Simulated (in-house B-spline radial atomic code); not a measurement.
Whole-atom quantities along the 38-electron series, configuration [Kr] 4d2. Computed with an all-electron radial atomic-structure program (B-spline basis): non-relativistic Hartree-Fock, average of the configuration, point nuclei.

For ions that NIST doesn't list, the configuration is carried over from the isoelectronic series.

This level leaves out relativity, spin-orbit splitting included, which matters for heavy ions.

```json
{"ion": "Md63+", "Z": "101", "E/Z² (Eh)": "-2.8165", "Σ<r²> (bohr²)": "1.3131", "n(0)/Z³ (bohr⁻³)": "0.72479", "Lamb diamagnetic shielding (ppm)": "10920.5", "repulsion over attraction": "0.07524"}
{"ion": "No64+", "Z": "102", "E/Z² (Eh)": "?", "Σ<r²> (bohr²)": "?", "n(0)/Z³ (bohr⁻³)": "?", "Lamb diamagnetic shielding (ppm)": "?", "repulsion over attraction": "?"}
{"ion": "Lr65+", "Z": "103", "E/Z² (Eh)": "-2.8254", "Σ<r²> (bohr²)": "1.251", "n(0)/Z³ (bohr⁻³)": "0.72523", "Lamb diamagnetic shielding (ppm)": "11155.8", "repulsion over attraction": "0.073893"}
{"ion": "Rf66+", "Z": "104", "E/Z² (Eh)": "-2.8298", "Σ<r²> (bohr²)": "1.2216", "n(0)/Z³ (bohr⁻³)": "0.72544", "Lamb diamagnetic shielding (ppm)": "11273.4", "repulsion over attraction": "0.073237"}
{"ion": "Db67+", "Z": "105", "E/Z² (Eh)": "-2.834", "Σ<r²> (bohr²)": "1.1932", "n(0)/Z³ (bohr⁻³)": "0.72565", "Lamb diamagnetic shielding (ppm)": "11391", "repulsion over attraction": "0.072592"}
{"ion": "Sg68+", "Z": "106", "E/Z² (Eh)": "-2.8382", "Σ<r²> (bohr²)": "1.1658", "n(0)/Z³ (bohr⁻³)": "0.72586", "Lamb diamagnetic shielding (ppm)": "11508.6", "repulsion over attraction": "0.071959"}
{"ion": "Bh69+", "Z": "107", "E/Z² (Eh)": "?", "Σ<r²> (bohr²)": "?", "n(0)/Z³ (bohr⁻³)": "?", "Lamb diamagnetic shielding (ppm)": "?", "repulsion over attraction": "?"}
{"ion": "Hs70+", "Z": "108", "E/Z² (Eh)": "-2.8464", "Σ<r²> (bohr²)": "1.1139", "n(0)/Z³ (bohr⁻³)": "0.72627", "Lamb diamagnetic shielding (ppm)": "11743.9", "repulsion over attraction": "0.070723"}
{"ion": "Mt71+", "Z": "109", "E/Z² (Eh)": "-2.8504", "Σ<r²> (bohr²)": "1.0892", "n(0)/Z³ (bohr⁻³)": "0.72646", "Lamb diamagnetic shielding (ppm)": "11861.5", "repulsion over attraction": "0.070121"}
{"ion": "Ds72+", "Z": "110", "E/Z² (Eh)": "?", "Σ<r²> (bohr²)": "?", "n(0)/Z³ (bohr⁻³)": "?", "Lamb diamagnetic shielding (ppm)": "?", "repulsion over attraction": "?"}
{"ion": "Rg73+", "Z": "111", "E/Z² (Eh)": "-2.8581", "Σ<r²> (bohr²)": "1.0422", "n(0)/Z³ (bohr⁻³)": "0.72685", "Lamb diamagnetic shielding (ppm)": "12096.7", "repulsion over attraction": "0.068947"}
{"ion": "Cn74+", "Z": "112", "E/Z² (Eh)": "-2.8619", "Σ<r²> (bohr²)": "1.0199", "n(0)/Z³ (bohr⁻³)": "0.72704", "Lamb diamagnetic shielding (ppm)": "12214.3", "repulsion over attraction": "0.068374"}
{"ion": "Fl76+", "Z": "114", "E/Z² (Eh)": "-2.8693", "Σ<r²> (bohr²)": "0.97728", "n(0)/Z³ (bohr⁻³)": "0.7274", "Lamb diamagnetic shielding (ppm)": "12449.6", "repulsion over attraction": "0.067256"}
{"ion": "Mc77+", "Z": "115", "E/Z² (Eh)": "-2.8729", "Σ<r²> (bohr²)": "0.95699", "n(0)/Z³ (bohr⁻³)": "0.72758", "Lamb diamagnetic shielding (ppm)": "12567.2", "repulsion over attraction": "0.06671"}
{"ion": "Lv78+", "Z": "116", "E/Z² (Eh)": "-2.8764", "Σ<r²> (bohr²)": "0.93733", "n(0)/Z³ (bohr⁻³)": "0.72776", "Lamb diamagnetic shielding (ppm)": "12684.8", "repulsion over attraction": "0.066173"}
{"ion": "Ts79+", "Z": "117", "E/Z² (Eh)": "-2.8799", "Σ<r²> (bohr²)": "0.91827", "n(0)/Z³ (bohr⁻³)": "0.72793", "Lamb diamagnetic shielding (ppm)": "12802.4", "repulsion over attraction": "0.065645"}
{"ion": "Og80+", "Z": "118", "E/Z² (Eh)": "-2.8833", "Σ<r²> (bohr²)": "0.89979", "n(0)/Z³ (bohr⁻³)": "0.7281", "Lamb diamagnetic shielding (ppm)": "12920", "repulsion over attraction": "0.065124"}
```

Question: Fill in the row of No64+.

Answer: E/Z² (Eh): -2.821; Σ<r²> (bohr²): 1.2815; n(0)/Z³ (bohr⁻³): 0.72501; Lamb diamagnetic shielding (ppm): 11038.1; repulsion over attraction: 0.074561.

Question: Fill in the row of Bh69+.

Answer: E/Z² (Eh): -2.8423; Σ<r²> (bohr²): 1.1394; n(0)/Z³ (bohr⁻³): 0.72607; Lamb diamagnetic shielding (ppm): 11626.2; repulsion over attraction: 0.071336.

Question: Fill in the row of Ds72+.

Answer: E/Z² (Eh): -2.8543; Σ<r²> (bohr²): 1.0653; n(0)/Z³ (bohr⁻³): 0.72666; Lamb diamagnetic shielding (ppm): 11979.1; repulsion over attraction: 0.069529.

Question: With what power of Z does the column «Σ<r²> (bohr²)» change over this range?

Answer: A fit of the logarithm of its size against log Z from Z = 101 to 118 has slope -2.43. Unscreened non-relativistic hydrogenic orbitals would give -2.

Run times: 17 timed runs behind this took 0.04 to 0.14 s of wall time each (median 0.07 s), on one thread (processor not recorded).
